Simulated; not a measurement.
Values are calculated unless marked as measured or tabulated.
U, 92 electrons, occupied as [Rn] 5f1 6d3 7s2 (not the ground configuration).

Code: a radial shooting solver on a logarithmic mesh with Libxc functionals. Model: Dirac Kohn-Sham, LDA (Slater exchange, Perdew-Wang correlation), spin-unpolarised, spherical densities, finite nucleus; open shells fill j = l - 1/2 first; Fermi nuclear charge, rms radius 5.8571 fm.

Energy parts (hartree):
| part | energy |
|---|---|
| total | -28050.6624 |
| kinetic | 34287.9451 |
| electron-nucleus | -72318.0911 |
| Hartree | 10443.2473 |
| exchange-correlation | -463.7638 |

Orbitals (lengths in bohr, moments of r in powers of bohr; <r^-3> diverges for s and p1/2; r(max) is where P^2 peaks):
orbital  occ.  eigenvalue (hartree)       <r^4>      <r>  <r^-3>    r(max)
1s1/2       2             -4247.074   1.968e-07  0.01367       -  0.008138
2s1/2       2             -793.5951  0.00002669  0.05659       -   0.04861
2p1/2       2             -766.3110  0.00001522  0.04578       -   0.03465
2p3/2       4             -625.8340  0.00002873  0.05601   35310   0.04359
3s1/2       2             -200.5867   0.0009496   0.1473       -    0.1372
3p1/2       2             -187.9553   0.0008033   0.1383       -    0.1269
3p3/2       4             -155.5973    0.001276   0.1567    8753    0.1446
3d3/2       4             -135.1878   0.0008077   0.1351    1559    0.1112
3d5/2       6             -128.6153   0.0009223   0.1405    1199    0.1159
4s1/2       2             -51.32098     0.01931   0.3203       -    0.3052
4p1/2       2             -45.59401     0.01961   0.3184       -    0.3010
4p3/2       4             -37.14690     0.02994   0.3551    2308    0.3356
4d3/2       4             -27.91416     0.03143   0.3518   385.7    0.3232
4d5/2       6             -26.35948     0.03533   0.3628   288.7    0.3332
4f5/2       6             -14.21804     0.03773   0.3520   71.22    0.2831
4f7/2       8             -13.81284     0.03994   0.3574   66.65    0.2874
5s1/2       2             -11.66748      0.3471   0.6671       -    0.6340
5p1/2       2              -9.43035      0.4157   0.6933       -    0.6519
5p3/2       4              -7.41177      0.6381   0.7720   550.2    0.7240
5d3/2       4              -4.10681       1.069   0.8623   76.29    0.7823
5d5/2       6              -3.80442       1.213   0.8896   56.41    0.8058
6s1/2       2              -1.94464       7.677    1.443       -     1.334
6p1/2       2              -1.26960       12.09    1.599       -     1.446
6p3/2       4              -0.90694       20.70    1.821   95.39     1.630
5f5/2       1              -0.35808       9.217    1.324   6.763     1.024
5f7/2       0              -0.32149       10.34    1.356   6.202     1.042
7s1/2       2              -0.18112       409.9    3.804       -     3.279
6d3/2       3              -0.15540       146.9    2.760   6.741     2.172
6d5/2       0              -0.12971       190.3    2.926   4.658     2.274

The highest occupied level is 6d3/2 at -4.229 eV. The configuration is held as typed, so some empty levels lie below it. The density falls to 0.001 e/bohr^3 at r = 5.30 bohr.

The calculation behind this took 0.2 s of wall time on one thread (processor not recorded).
